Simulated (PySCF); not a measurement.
## Structure elucidation problem

The spectra below were simulated for a compound C9H7ClO2.

1H NMR (400 MHz, computed): δ 10.82 (s, 1H), 8.76 (d, 1H), 8.72 (d, 1H), 7.79 (m, 1H), 3.04 (s, 3H).

13C{1H} NMR (computed): δ 193.6 (CH), 178.8 (C), 150.9 (C), 146.9 (CH), 141.5 (CH), 139.2 (C), 138.0 (C), 131.5 (CH), 16.9 (CH3).

Averaged over atoms made equivalent by symmetry, fast rotation or ring inversion, no solvent, one conformer, no relativistic terms. GIAO PBE0/pcSseg-1 shieldings; structure optimised with GFN2-xTB; PySCF 2.14.

δ = σ(ref) − σ, references computed at the same level: 1H, 13C vs TMS.

What is the structure?

Results:


1. Rings plus π bonds: 6 (1 ring in the answer).
2. 9 carbon signals for 9 carbons: no two carbons are equivalent.
3. Carbon types of the structure: 4 × C, 4 × CH, 1 × CH3, which accounts for all hydrogens.
4. δC 193.6: aldehyde carbonyl carbon; low-lying n→π* states of the double bond to the heteroatom give a large paramagnetic term (-250 ppm).
5. δC 178.8: carbonyl carbon.
6. δC 150.9, 139.2, 138.0: substituted aromatic carbon.
7. δC 146.9, 141.5, 131.5: aromatic CH.
8. δH 10.82: hydrogen on an aldehyde carbonyl carbon; the formyl region, downfield of aromatic protons.
9. δH 8.76, 8.72, 7.79: hydrogen on an aromatic CH.
10. δH 3.04: hydrogen on a methyl carbon on an aromatic ring; benzylic-type position, deshielded by the ring.

Structure: SMILES Cc1c(C=O)cccc1C(=O)Cl.

The data come from this structure; uniqueness wasn't tested.

Carbons that carry Cl, above all several Cl atoms, come out too deshielded, partly because spin–orbit coupling is missing. Shifts are as computed. Against solution values, carbons near 30 ppm lie about +3 ppm off and those near 130 ppm about +5 ppm; carbons on Cl a further +6 ppm. Of 1211 compounds with measured shifts, 218 miss one by over three times the rms of a fit or turn the order of signals round; such compounds aren't used in these exercises. No couplings were computed; multiplicities are counted from neighbouring protons, with m where these are inequivalent, close in shift, in a saturated or five-membered ring or joined by F or P, and br s for small geminal =CH2 splittings.

The PBE0/pcSseg-1 NMR shielding run behind this (19 atoms in its input) took 98 s on one thread of Arm Neoverse N1, with a peak memory of 1.2 GiB. The host was shared with other jobs, which can slow a run.
